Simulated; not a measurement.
Values are calculated unless marked as measured or tabulated.
Correlation energies from several functionals, in hartree. Species: Mn+ [Ar] 3d5 4s1; Cu [Ar] 3d10 4s1; Te+ [Kr] 4d10 5s2 5p3. Level of theory: non-relativistic Kohn-Sham, exchange-only LDA, spin-polarised, spherical densities, point nucleus (a radial shooting solver on a logarithmic mesh with Libxc functionals). Every spin shell is full or empty, so the densities are truly spherical. Functionals are evaluated on that one density, not self-consistently.

functional       Mn+       Cu      Te+
PW92         -1.9950  -2.5403  -4.8937
VWN5         -2.0051  -2.5524  -4.9155
PZ           -1.9834  -2.5354  -4.8905
Wigner       -1.1254  -1.5117  -2.6601
Chachiyo     -1.9565  -2.5002  -4.8288
P86          -1.1465  -1.5213  -3.0982
PW91         -1.1055  -1.4530  -2.9527
AM05         -1.8302  -2.3370  -4.5636
OP (B88)    -0.99759  -1.3161  -2.5013
r2SCAN       -1.0260  -1.3705  -2.7476
Tao-Mo      -0.95258  -1.2743  -2.6387

Run times: 3 timed runs behind this took 0.23 to 0.32 s of wall time each, on one thread (processor not recorded).
